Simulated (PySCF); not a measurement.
# Spinor energies of Fr⁴⁷⁺ (francium, charge +47)

Start: [Kr] 4d4; 4d3/2 filled at m_j = -3/2, -1/2, +1/2, +3/2. Calculated with PySCF 2.14 in an even-tempered Gaussian basis (16 s from 6.6 bohr⁻², ratio 2.8; 14 p from 8.5 bohr⁻², ratio 2.8; 9 d from 8.5 bohr⁻², ratio 2.8; 3 f from 33 bohr⁻², ratio 3): generalised Hartree-Fock with the X2C-1e Hamiltonian and a Gaussian nucleus; one run each with spin-orbit coupling (SO) switched off, then screened by Boettger's factors.

```
spinor shell  electrons  ε, spin-free (eV)  ε, screened SO (eV)  weight of nominal j (screened SO)  rms radius, screened SO (bohr)
       1s1/2          2          -104063.7            -104003.4                              1.000                          0.0166
       2s1/2          2           -21105.1             -21083.4                              1.000                          0.0672
       2p1/2          2           -18235.1             -20361.5                              1.000                          0.0565
       2p3/2          4           -18235.1             -17440.0                              1.000                          0.0654
       3s1/2          2            -6967.6              -6958.7                              1.000                           0.170
       3p1/2          2            -6139.6              -6636.7                              1.000                           0.161
       3p3/2          4            -6139.6              -5945.4                              1.000                           0.178
       3d3/2          4            -5359.0              -5445.2                              1.000                           0.155
       3d5/2          6            -5359.0              -5292.5                              1.000                           0.159
       4s1/2          2            -3140.3              -3136.5                              1.000                           0.355
       4p1/2          2            -2834.6              -3006.7                              1.000                           0.350
       4p3/2          4            -2834.6              -2765.1                              1.000                           0.380
       4d3/2          4            -2547.7              -2567.2                              1.000                           0.361
```

```tsv
quantity	spin-free	screened SO
E (hartree)	-22706.46107	-22767.34166
M_J	0	0
⟨J²⟩	4.001	0.000
⟨L²⟩	6.001	2.572
⟨S²⟩	6.000	2.572
```

Breit and QED terms are absent; they matter most for the inner s and p1/2 levels.

Densities and radii are taken from the X2C orbitals without a picture-change correction, which distorts them close to the nucleus.

Without spin-orbit coupling the j labels of p, d and f shells carry no meaning; the spin-free column gives the mean over the occupied spinors of each nl shell, and its ⟨J²⟩ belongs to a mixture of degenerate components.

Of two timed runs behind this, the shorter needed 6.2 s of wall time and the longer 16 s, on one thread of AMD EPYC 7R13. The hosts were shared with other jobs, which can slow a run. Work shared with other runs, such as the integrals, isn't counted.
